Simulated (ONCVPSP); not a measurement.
# Pseudopotential generation for Po (Z = 84): ONCV, PBEsol, scalar-relativistic.

The input file (ONCVPSP 4.0.1):

```
# ATOM AND REFERENCE CONFIGURATION
# atsym  z   nc   nv     iexc    psfile
  Po 84.00   13    2  -116133      upf
#
#   n    l    f
    1    0    2.00
    2    0    2.00
    2    1    6.00
    3    0    2.00
    3    1    6.00
    3    2   10.00
    4    0    2.00
    4    1    6.00
    4    2   10.00
    4    3   14.00
    5    0    2.00
    5    1    6.00
    5    2   10.00
    6    0    2.00
    6    1    4.00
#
# PSEUDOPOTENTIAL AND OPTIMIZATION
# lmax
    2
#
#   l,   rc,      ep,       ncon, nbas, qcut
    0    1.70    0.00    4    8    4.60
    1    1.80    0.00    4    8    4.60
    2    1.70    0.41    4    8    5.50
#
# LOCAL POTENTIAL
# lloc, lpopt,  rc(5),   dvloc0
    2    5    1.70    0.00
#
# VANDERBILT-KLEINMAN-BYLANDER PROJECTORs
# l, nproj, debl
    0    2    2.90
    1    3    1.40
    2    0    0.50
#
# MODEL CORE CHARGE
# icmod, fcfact, rcfact
    3    6.00    1.75
#
# LOG DERIVATIVE ANALYSIS
# epsh1, epsh2, depsh
   -2.00    5.00    0.02
#
# OUTPUT GRID
# rlmax, drl
    6.00    0.01
#
# TEST CONFIGURATIONS
# ncnf
    4
# nvcnf
#   n    l    f
    2
    6    0    2.00
    6    1    3.00
#
    2
    6    0    2.00
    6    1    2.00
#
    2
    6    0    2.00
    6    1    1.00
#
    2
    6    0    2.00
    6    1    0.00
#
```

Command:

```bash
oncvpsp.x < Po.dat > Po.out
```

Output (shortened: citation, most of the input echo, consistency checks and plot data are left out):

```
ONCVPSP  (Optimized Norm-Conservinng Vanderbilt PSeudopotential)
scalar-relativistic version 4.0.1

#   n    l    f        energy (Ha)
    1    0    2.00    -3.4272040E+03
    2    0    2.00    -6.1855362E+02
    2    1    6.00    -5.2753023E+02
    3    0    2.00    -1.5011611E+02
    3    1    6.00    -1.2421334E+02
    3    2   10.00    -9.8633282E+01
    4    0    2.00    -3.4898463E+01
    4    1    6.00    -2.6415641E+01
    4    2   10.00    -1.6858090E+01
    4    3   14.00    -6.3637455E+00
    5    0    2.00    -6.3177618E+00
    5    1    6.00    -3.9007459E+00
    5    2   10.00    -1.2202384E+00
    6    0    2.00    -6.2372110E-01
    6    1    4.00    -2.0761349E-01

Reference configufation results
  iterations    22
  all-electron total energy (Ha)   -2.21868981D+04

Begin loop to  construct optimized pseudo wave functions
and semi-local pseudopoentials for all angular momenta

   Wellstate for l =  0  n =  8
     eigenvalue =   2.2763
     asymptotic potential =   2.7763
     half-point radius =  3.6786

Calculating optimized projector #   1

 for l=   0

    Fraction of norm inside rc  0.316508
    Optimizing pswf for qcut=   4.61 a_B^-1,  ecut=  10.62 Ha
    Residual kinetic energy error=  3.28D-04 Ha
 ERROR pspot:  first pseudo wave function has node,          program will stop
 ERROR pspot: try changing psp parameters for this l
```

The run stopped because the optimised pseudo-wave of the first projector has a node, so the radial equation cannot be inverted for a potential.

The run took about 0.25 s on one core of a shared server CPU.
